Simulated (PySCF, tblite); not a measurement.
C5H5BrSi.
Geometry (GFN2-xTB, Å), atoms numbered from 1 in this order:
```
atom  x, y, z in Å
C1    -3.410   -0.701   -0.441
C2    -2.014   -0.395   -0.279
C3    -0.842   -0.135   -0.142
C4     0.470    0.164    0.009
C5     1.644    0.449    0.136
Si6    3.416    0.856    0.357
Br7    4.336   -0.823    1.515
H8    -3.843   -0.984    0.519
H9    -3.533   -1.527   -1.142
H10   -3.941    0.171   -0.826
H11    4.126    0.884   -0.915
H12    3.592    2.041    1.184
```

Jobs on this species (12 atoms, 84 electrons) with PySCF (density fitting). Hardware of each: Arm Neoverse N1, one thread, on a shared host. Times come from a shared host and carry two figures at best.

| level and settings | work | basis functions | SCF cycles | wall time |
| --- | --- | --- | --- | --- |
| PBE0/pcSseg-1 | shieldings, charges and field gradients, density and orbital grids written | 175 | ? | ? |
| B3LYP/def2-SVPD | 8 singlets by full TDDFT, 3 Tamm–Dancoff triplets, polarisability | 205 | 13 | 63 s |

Task: Fill in the missing figures.

Result: 
- PBE0/pcSseg-1; shieldings, charges and field gradients, density and orbital grids written: 53 s, 13 SCF cycles

Task: What do all jobs in the table cost together?

Result: About 1.9 min; the longest takes about 54 % of that.
